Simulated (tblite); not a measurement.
Compound: C6H10AlClS2.
Atom-mapped SMILES: `[Cl:1][Al:2]1[S:3][CH2:4][C@@H:5]([CH:6]2[CH2:7][CH2:8][CH2:9]2)[S:10]1` (hydrogens: H11, H12 on C4; H13 on C5; H14 on C6; H15, H16 on C7; H17, H18 on C8; H19, H20 on C9)

Computed with GFN2-xTB (tblite), gas phase: L-BFGS steps from a force-field or distance-geometry start until the largest atomic force falls under 0.01 eV/Å.

Geometry at step 1:
```
atom  x, y, z in Å
Cl1     5.3199    1.3575   -0.3396
Al2     3.8203   -0.1097    0.1934
S3      2.6944   -1.4663   -1.2599
C4      1.1684   -1.5887   -0.2299
C5      0.7772   -0.1754    0.1179
C6     -0.6103   -0.0202    0.6300
C7     -1.7897   -0.4667   -0.2407
C8     -2.5232    0.7847    0.2787
C9     -1.1364    1.4097    0.4878
S10     1.9508    0.4406    1.3937
H11     1.4477   -2.1342    0.6684
H12     0.3802   -2.1348   -0.7647
H13     0.9374    0.4517   -0.7649
H14    -0.7107   -0.3788    1.6653
H15    -2.1896   -1.3990    0.0887
H16    -1.6107   -0.3559   -1.3218
H17    -3.1687    1.2878   -0.4313
H18    -2.9882    0.6073    1.2676
H19    -1.0178    2.0275    1.3620
H20    -0.7561    1.8736   -0.4423
```

Task: Give the atomic forces at this geometry.

Result: 
| atom | Fx (eV/Å) | Fy (eV/Å) | Fz (eV/Å) |
| --- | --- | --- | --- |
| Cl1 | -1.072 | -1.474 | 0.623 |
| Al2 | -0.336 | 1.468 | -0.961 |
| S3 | 0.525 | -0.391 | 0.008 |
| C4 | 0.466 | -0.202 | -0.033 |
| C5 | 0.631 | -0.174 | -0.220 |
| C6 | 0.106 | 0.537 | -0.142 |
| C7 | -0.142 | 0.465 | 0.322 |
| C8 | 0.128 | 0.092 | 0.061 |
| C9 | -0.314 | 0.043 | 0.132 |
| S10 | 0.785 | 0.204 | 0.342 |
| H11 | -0.187 | -0.221 | 0.079 |
| H12 | 0.364 | 0.256 | -0.082 |
| H13 | -0.224 | 0.015 | -0.017 |
| H14 | 0.077 | 0.018 | -0.353 |
| H15 | -0.418 | -0.745 | -0.431 |
| H16 | 0.014 | -0.443 | 0.544 |
| H17 | -0.297 | 0.005 | 0.186 |
| H18 | -0.048 | 0.119 | -0.759 |
| H19 | 0.132 | 0.492 | 0.018 |
| H20 | -0.191 | -0.065 | 0.684 |

The largest, 1.93 eV/Å, acts on Cl1; the rms over all components is 0.466 eV/Å. The forces sum to zero within rounding, as they must for an isolated molecule in no field.

Task: Give the force on Cl1 in Eh/bohr and in nN.

Result: 1.926 eV/Å ÷ 51.422 = 0.03746 Eh/bohr, and 1.926 eV/Å × 1.602 = 3.09 nN.

Task: How far is this geometry from the end of the optimisation?

Result: 0.952 eV above it, and 0.369 Å rms away after alignment. The bonds farthest from their final lengths, with half the difference of the two atoms' forces along the bond (positive lengthens):

| bond | now (Å) | final (Å) | force along bond (eV/Å) |
| --- | --- | --- | --- |
| Cl1–Al2 | 2.165 | 2.013 | -1.45 |
| Al2–S10 | 2.289 | 2.205 | -0.27 |
| Al2–S3 | 2.285 | 2.209 | +0.03 |
| C5–C6 | 1.487 | 1.519 | +0.30 |
| C5–S10 | 1.840 | 1.861 | +0.31 |
| C7–H15 | 1.067 | 1.087 | +0.46 |

The angle farthest from its final value is S3–Al2–S10, 94.2° against 103.0°.

Of the 6 listed bonds off by 0.010 Å or more, this force points towards the final length in 5.

What follows is the cost of the whole relaxation. Time: 0.89 s wall. Hardware: Arm Neoverse V1, one thread, shared host with 64 logical CPUs at a one-minute load of 34.
